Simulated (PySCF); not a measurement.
# Calculated NMR data

Theoretical values (PySCF): structure optimised with GFN2-xTB, σ from GIAO-PBE0/pcSseg-1. One averaged value for each set of equivalent atoms, a single conformation, no relativistic terms, no solvent.

Shifts are taken against calculated references (same method and geometry level): TMS for $^{1}$H (σ = 31.72 ppm), $^{13}$C (σ = 186.93 ppm). Splittings of carbon signals by F and P are missing where no couplings were computed. Where no couplings were computed, multiplicities follow the n + 1 count of equivalent neighbours, and m marks all less simple cases (inequivalent or close neighbours, rings, F or P nearby). Shifts are as computed. Against solution values, carbons near 30 ppm lie about +3 ppm off and those near 130 ppm about +5 ppm. Of 1211 compounds with measured shifts, 218 miss one by over three times the rms of a fit or turn the order of signals round; such compounds aren't used in these exercises.

Compound 1 (CH$_{12}$O$_{2}$Si$_{4}$). $^{1}$H NMR (500 MHz, computed): δ 5.39 (t, 2H), 5.23 (s, 3H), 4.92 (s, 2H), 4.08 (t, 3H), -0.06 (m, 2H). $^{13}$C{$^{1}$H} NMR (computed): δ -5.8. Structure: `[SiH3]C[SiH2]O[SiH2]O[SiH3]`.

Compound 2 (C$_{7}$H$_{12}$). $^{1}$H NMR (500 MHz, computed): δ 2.34 (m, 2H), 2.27 (m, 2H), 2.14 (q, 2H), 1.79 (s, 3H), 1.04 (t, 3H). $^{13}$C{$^{1}$H} NMR (computed): δ 150.8, 144.2, 31.2, 28.7, 25.5, 15.9, 15.1. Structure: SMILES C(C)C1=C(C)CC1.

Compound 3 (C$_{7}$H$_{8}$F$_{2}$). $^{1}$H NMR (500 MHz, computed): δ 6.51 (m, 1H), 6.23 (m, 1H), 5.73 (m, 1H), 2.78 (m, 1H), 2.47 (m, 1H), 1.94 (m, 1H), 1.50 (m, 1H), 0.04 (m, 1H). $^{13}$C{$^{1}$H} NMR (computed): δ 140.4, 139.7, 122.2, 43.0, 40.7, 25.5, 21.0. Structure: `FC(F)[C@@]12C=CC[C@@H]1C2`.

Compound 4 (C$_{7}$H$_{8}$F$_{2}$). $^{1}$H NMR (500 MHz, computed): δ 7.21 (m, 1H), 6.57 (m, 1H), 6.44 (m, 1H), 6.36 (m, 1H), 6.34 (m, 1H), 5.90 (m, 1H), 5.73 (m, 1H), 5.70 (m, 1H). $^{13}$C{$^{1}$H} NMR (computed): δ 151.0 (C), 140.9 (CH), 139.3 (CH), 134.9 (CH), 131.4 (CH2), 130.3 (CH2), 118.9 (CH). Structure: SMILES C=C/C=C\C(=C)C(F)F.

Time and hardware: 4 timed runs behind this (PBE0/pcSseg-1 NMR shielding; inputs of 17 to 19 atoms) took 24 to 74 s of wall time each, on one thread of various Arm Neoverse and Intel Xeon processors. The hosts were shared, so the times are rough.
